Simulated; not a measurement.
The same path of CH3Cl2Ga + H2 (9 atoms, charge 0, multiplicity 1) was run twice with different band settings. Lost on the way: Ga1–C2, H8–H9. Made: Ga1–H8, C2–H9.

Method: RKS r2SCAN/def2-SVP.

Relaxed end points:

```xyz
9
Properties=species:S:1:pos:R:3
Ga 0.020 0.074 0.378
C 0.023 0.357 2.297
H -0.915 -0.010 2.739
H 0.881 -0.152 2.758
H 0.107 1.436 2.500
Cl 1.826 -0.142 -0.770
Cl -1.774 0.145 -0.810
H -0.659 -2.381 0.519
H 0.061 -2.486 0.742
```

```xyz
9
Properties=species:S:1:pos:R:3
Ga -0.102 -0.752 -0.462
C 0.000 -0.170 2.510
H -0.937 0.400 2.503
H 0.436 -0.172 3.518
H 0.726 0.300 1.829
Cl 1.638 0.398 -0.972
Cl -1.949 0.330 -0.553
H -0.045 -2.278 -0.246
H -0.198 -1.215 2.227
```

Common settings: movable images 9; climbing image yes; spring 5.0 eV/Å²; optimiser quadratic models (default); force threshold 0.05 eV/Å; iteration limit 60; end points relaxed.

| run | start path |
| --- | --- |
| 1 | through a guess of the saddle point |
| 2 | straight line |

**Question.** What does each run give, and how far can it be trusted?

**Answer.** Run 1: converged after 20 iterations, highest image 1.712 eV above the first end. Beside the main top the profile has a ripple of under 15 meV (maxima at images 1, 5), which may be a very shallow well or noise. Neighbouring images differ by up to 1.4 eV, so the band resolves the path poorly. A vibrational analysis at the climbing image gives one clearly imaginary mode, 1497i cm⁻¹: a first-order saddle point.
Run 2: converged after 8 iterations, highest image 1.724 eV above the first end. The order of the stationary point at the top wasn't checked.
The orbitals stay closed-shell, which can raise the energy where a bond breaks towards radicals; this wasn't checked here.

Wall-clock times: r2SCAN/def2-SVP relaxation (2 runs, 9 atoms), 38 to 50 s each; r2SCAN/def2-SVP vibrational analysis, 64 s; r2SCAN/def2-SVP path search (2 runs, 9 atoms), 3.1 to 5.9 min each. They ran on 4 threads of Arm Neoverse V1. Launch command: `dft run input.yaml --threads 4 --pin off --max-ram 5120MiB --backend cpu --events-out ev --progress --plain --runs-dir out`. This isn't a like-for-like benchmark. The hosts were shared, and the program was a development build.
